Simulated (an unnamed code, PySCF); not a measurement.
This unnamed-code input computes a BLYP/def2-TZVPD energy:

Unnamed-code input:
```yaml
crystal:
  periodic: [false, false, false]
  atoms:
    - {symbol: Bi, position_ang: [-0.00000000, -0.00000000, -1.09176399]}
    - {symbol: I, position_ang: [0.00000000, 0.00000000, 1.70974360]}
basis:
  gaussian:
    orbitals: def2-TZVPD
hamiltonian:
  xc: {name: BLYP}
magnetization: {spin_polarized: true, initial_magnetization: 2}
output: {forces: true}
```

**Question.** Write the same calculation for PySCF and say what it gives.

**Answer.** 
```python
from pyscf import gto, scf, dft

mol = gto.M(
    atom='''
    Bi   -0.00000000   -0.00000000   -1.09176399
    I     0.00000000    0.00000000    1.70974360
    ''',
    basis='def2-tzvpd',
    ecp='def2-tzvp',
    charge=0,
    spin=2,
    symmetry='C2v',
    verbose=4,
)

mf = dft.UKS(mol, xc='blyp').density_fit(auxbasis='def2-universal-jkfit')
mf.grids.level = 3
mf.conv_tol = 1e-9
mf.max_cycle = 100
mf.max_memory = 1500
mf.kernel()
if not mf.converged:
    mf = mf.newton()
    mf.kernel(mf.make_rdm1())
mf.analyze()
```
It gives -512.29868 Eh, and the unnamed code -512.29868 Eh, a difference of 0.00 mEh, from the treatment of integrals and grids.
